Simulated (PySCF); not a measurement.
Ligand exchange on a metal centre used in film growth or etching (Zr Cl-OCH3). Isolated molecules, 0 K electronic values unless said otherwise. One relaxed conformer stands for each flexible species; it need not be the lowest.

These are TPSSh-D3(BJ)/def2-TZVP // r2SCAN-D4/def2-SVP (PySCF) values and carry that method's errors. 

```
species                                       HOMO–LUMO gap (eV)  coordination number
--------------------------------------------  ------------------  -------------------
0 of 4 Cl replaced by OCH3 ([Zr(Cl)4])                         …                    …
1 of 4 Cl replaced by OCH3 ([Zr(Cl)3(OCH3)])                6.09                    4
2 of 4 Cl replaced by OCH3                                  6.28                    4
4 of 4 Cl replaced by OCH3 ([Zr(OCH3)4])                    6.63                    4
```

Q: Some entries are withheld; supply them.

A: 
- 0 of 4 Cl replaced by OCH3 ([Zr(Cl)4]), HOMO–LUMO gap (eV): 5.83
- 0 of 4 Cl replaced by OCH3 ([Zr(Cl)4]), coordination number: 4
